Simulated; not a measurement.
Problem. These are the eigenvalues of the occupied orbitals of an atom or ion with whole-number occupations (hartree). Method: Dirac Kohn-Sham, exchange-only LDA, spin-unpolarised, spherical densities, finite nucleus; Fermi nuclear charge, rms radius of each element as measured or else 0.836 A^(1/3) + 0.57 fm; computed with a radial shooting solver on a logarithmic mesh with Libxc functionals.

1s1/2: -5219.949
2s1/2: -1007.449
2p1/2: -976.1533
2p3/2: -761.5321
3s1/2: -260.9885
3p1/2: -246.2711
3p3/2: -195.7566
3d3/2: -172.4316
3d5/2: -162.7163
4s1/2: -69.67764
4p1/2: -62.79745
4p3/2: -49.07776
4d3/2: -38.16325
4d5/2: -35.72674
4f5/2: -21.32711
4f7/2: -20.65038
5s1/2: -16.17402
5p1/2: -13.31798
5p3/2: -9.74423
5d3/2: -5.55385
5d5/2: -5.02541
6p1/2: -1.53020
6p3/2: -0.94958
5f5/2: -0.44277
5f7/2: -0.36654
7s1/2: -0.16417
6d3/2: -0.07583

Which element is it, and in what charge state? The configuration may be excited. Open shells, if any, fill j = l - 1/2 first.

Solution. Z = 100, fermium, charge 0: Fm in [Xe] 4f14 5d10 5f12 6p6 7s2 6d2. The list shows which subshells hold electrons but not how many an open one holds; the 1s level, -5219.9 hartree, gives Z - s = 102.2 by -(Z - s)^2/2, which with screening and relativity narrows Z to a few neighbours, and the depths of the outer levels then fix element, charge and occupations together.

The run behind this needed 0.23 s of wall time on one thread (processor not recorded).
